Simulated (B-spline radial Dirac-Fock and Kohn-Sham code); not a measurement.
X-ray lines that fill the L2 vacancy in Pa⁵⁺

System: protactinium as Pa⁵⁺, [Xe] 4f14 5d10 6s2 6p6, inside a Watson sphere of charge -5 and radius 1.8 Å (a model of the Madelung potential; inside it an electron's potential energy is raised by 40.0 eV).

Level of theory: one-electron (LDA, Dirac) transition rates at Dirac-Fock energies; a radial finite-basis atomic code.

| line | multipole | energy (eV) | rate (s⁻¹) | share (%) |
| --- | --- | --- | --- | --- |
| Lη (L2-M1) | E1 | 14940.0 | 1.27e+14 | 2.09 |
| L2-M3 | E2 | 16131.5 | 6.40e+12 | 0.105 |
| Lβ1 (L2-M4) | E1 | 16701.9 | 4.66e+15 | 76.5 |
| Lγ5 (L2-N1) | E1 | 18920.7 | 3.46e+13 | 0.568 |
| L2-N3 | E2 | 19300.5 | 1.92e+12 | 0.0315 |
| Lγ1 (L2-N4) | E1 | 19561.0 | 1.04e+15 | 17.1 |
| L2-N6 | E2 | 19945.2 | 6.33e+12 | 0.104 |
| L2-O1 | E1 | 20000.9 | 8.92e+12 | 0.146 |
| Lγ6 (L2-O4) | E1 | 20215.2 | 2.05e+14 | 3.36 |
| L2-P1 | E1 | 20272.4 | 2.06e+12 | 0.0338 |

The listed lines hold 100.0 % of the radiative rate. The radiative width is 4.01 eV in the length form and 4.11 eV in the velocity form; the two differ because the transition energies are not eigenvalue differences of the potential that gave the orbitals.

Values without a named source are computed, but for edge energies of neutral atoms, which are taken from tables.
